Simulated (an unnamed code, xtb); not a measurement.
Two conformers of C2H5OZn

Structure I is the doublet with the links of `CC[O][Zn]` and structure II is the doublet with the links of `CC[O][Zn]`. Both are isolated molecules in the gas phase, relaxed with BLYP-D3(BJ)/def2-SVP.

I (Å):

```tsv
atom	x (Å)	y (Å)	z (Å)
C	-1.3341	-0.5145	0.8486
C	-0.1938	-1.5074	0.5703
O	-0.2903	-2.1467	-0.6832
Zn	-0.3506	-1.1509	-2.2826
H	-2.3162	-1.0107	0.7123
H	-1.2830	-0.1021	1.8783
H	-1.2838	0.3398	0.1375
H	0.7911	-0.9939	0.7173
H	-0.2272	-2.3171	1.3416
```

II (Å):

```xyz
9

C    -0.3074   -0.6812   -1.0547
C     0.4938   -0.9860    0.2215
O    -0.3668   -0.8179    1.3344
Zn    0.2237   -1.0950    3.0951
H    -0.6944    0.3570   -1.0260
H     0.3293   -0.8004   -1.9563
H    -1.1740   -1.3672   -1.1367
H     1.3806   -0.3034    0.2601
H     0.9011   -2.0266    0.1496
```

Task: Estimate E(II) − E(I) at the level CCSD(T)/def2-SVP + ΔMP2/def2-TZVPP.

Result: Too close to call at this level: CCSD(T)/def2-SVP + ΔMP2/def2-TZVPP gives E(II) − E(I) = +0.38 kJ/mol.

The same difference at several levels:

```tsv
level	geometry	E(II) − E(I) (kJ/mol)	departure from the last row (kJ/mol)	job, with rough time for the two
BLYP-D3(BJ)/def2-SVP	BLYP-D3(BJ)/def2-SVP	+5.55	+5.17	optimisation, 76 s
HF/def2-SVP	BLYP-D3(BJ)/def2-SVP	−1.55	−1.93	part of the CCSD(T) run
MP2/def2-SVP	BLYP-D3(BJ)/def2-SVP	+1.67	+1.29	part of the CCSD(T) run
CCSD(T)/def2-SVP	BLYP-D3(BJ)/def2-SVP	+2.11	+1.73	single point
CCSD(T)/def2-SVP + ΔMP2/def2-TZVPP	BLYP-D3(BJ)/def2-SVP	+0.38		single point, 2.5 min
```

The largest departure from CCSD(T)/def2-SVP + ΔMP2/def2-TZVPP is that of BLYP-D3(BJ)/def2-SVP, 5.17 kJ/mol. Levels run at GFN2-xTB geometries aren't shown. The last row adds to CCSD(T) the change of the MP2 difference between the two basis sets, here −1.73 kJ/mol.

With harmonic frequencies from BLYP-D3(BJ)/def2-SVP (ideal gas, rigid rotor, one conformer each, 298.15 K, 1 atm): on the last row, ΔE + ΔZPE = +0.41 kJ/mol. A mode under 50 cm⁻¹ makes harmonic enthalpies and free energies unreliable, so none is given.

Open shells are spin-unrestricted. The correlated steps freeze 8 core orbitals; the last core shell of Zn is correlated, in a basis made for valence electrons. Programs: unnamed code; the last row on 2 threads of Arm Neoverse V1 on a shared host.
